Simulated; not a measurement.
Two structures of C$_{2}$H$_{8}$AlFO, singlet, reached by relaxing down either side of one saddle point (PBE0-D4/def2-TZVP). Energies are electronic, without zero-point energy. Basis: def2-TZVPP and def2-QZVPP; cores frozen in the correlated methods. Extrapolation: Hartree–Fock as exp(−7.88 √X), correlation as X^−2.97. First:

```xyz
13
angstrom
Al -0.3246 -0.3205 0.1173
C 1.4969 -0.6249 0.7777
C -0.7456 -0.2346 -1.7858
F -1.5691 -0.8798 1.1160
H 0.0626 1.9036 1.3386
O -0.6693 1.5428 0.8264
H 2.2219 0.0706 0.3392
H 1.5779 -0.5472 1.8673
H 1.8438 -1.6295 0.5136
H -0.0533 0.4171 -2.3289
H -1.7587 0.1367 -1.9676
H -0.6803 -1.2229 -2.2530
H -1.4023 1.3887 1.4391
```

Second:

```csv
atom,x (Å),y (Å),z (Å)
Al1,-1.1697,0.0475,0.1198
C2,1.6732,-0.2876,0.8853
C3,-0.7206,-0.1302,-1.7494
F4,-1.5883,-1.2772,1.0242
H5,1.2064,0.7009,0.9261
O6,-1.3541,1.5777,0.8216
H7,2.0964,-0.4555,-0.1036
H8,2.4639,-0.3121,1.6347
H9,0.9618,-1.0826,1.1254
H10,-0.0904,0.6967,-2.0853
H11,-1.6249,-0.1206,-2.3655
H12,-0.1998,-1.0688,-1.9523
H13,-1.6538,1.7117,1.7190
```

Problem. Which bonds change from the first to the second?

Solution. C₂H₆AlF ([CH3][Al]([CH3])[F]) + H₂O → CH₄AlFO ([CH3][Al]([OH])[F]) + CH₄; bonds formed: C2–H5; dative contacts that become bonds: Al1–O6; bonds broken: Al1–C2, H5–O6.

Problem. Give the saddle point's structure and its height above each. (Judge from chemistry; the value comes from the calculation.)

Solution. The calculation gives: 0.838 eV above the first and 1.555 eV above the second (CCSD(T) at an estimated basis limit (MP2 extrapolated from triple and quadruple zeta, plus CCSD(T) − MP2 in triple zeta)).
Al1  (-0.617, -0.181, 0.093)
C2  (1.349, -0.273, 0.854)
C3  (-0.726, -0.214, -1.840)
F4  (-1.604, -1.167, 1.003)
H5  (0.421, 0.846, 1.137)
O6  (-0.581, 1.471, 0.947)
H7  (2.052, -0.048, 0.050)
H8  (1.824, 0.019, 1.797)
H9  (1.259, -1.365, 0.940)
H10  (-0.116, 0.571, -2.295)
H11  (-1.757, -0.071, -2.179)
H12  (-0.387, -1.172, -2.246)
H13  (-1.116, 1.585, 1.738)
(Å)

The T1 diagnostic stays at or below 0.012.

The step is the kind of ligand exchange by which a precursor binds to a hydroxyl group, or is hydrolysed, in atomic layer deposition of oxides.

Labels in which every atom is bracketed show which atoms are joined, not bond orders.

For scale, one of the runs: CCSD(T)/def2-TZVPP, 278 basis functions, launched by `dft run in.yaml --threads 8 --pin off --events-out ev --progress --plain --max-ram 19148MiB`. The run took 2.7 min on 8 CPU threads of an Arm Neoverse V1 (shared host), with 8 GiB of host memory at its peak.
